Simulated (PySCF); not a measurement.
**Ac⁴³⁺: ionisation energy**

Ac⁴³⁺ [Kr] 4d10 → Ac⁴⁴⁺ [Kr] 4d9 [4d3/2^4 4d5/2^5, M_J = 5/2], as a difference of total energies. Computed with PySCF 2.14 in an uncontracted even-tempered set (16 s from 5.5 bohr⁻², ratio 2.8; 14 p from 7.2 bohr⁻², ratio 2.8; 9 d from 7.2 bohr⁻², ratio 2.8; 3 f from 33 bohr⁻², ratio 3), with the two-component X2C-1e Hamiltonian. Correlated levels: [Ar] 3d10 frozen; the 90 highest virtual spinors dropped. "Screened" scales the spin-orbit matrix elements by Boettger's factors to mimic the two-electron term; Breit and QED terms are absent.

| method | ionisation energy (eV) |
| --- | --- |
| GHF (spin-free) | 2316.1 |
| GMP2 (spin-free) | 2316.5 |
| GHF (screened spin-orbit) | 2296.5 |
| GMP2 (screened spin-orbit) | 2296.9 |

Breit and QED terms and the two-electron picture change are absent.

The spin-free rows lack the spin-orbit shift.

For comparison: 2298 ± 4 eV (theoretical estimate listed by NIST; NIST Atomic Spectra Database, ionization energies).
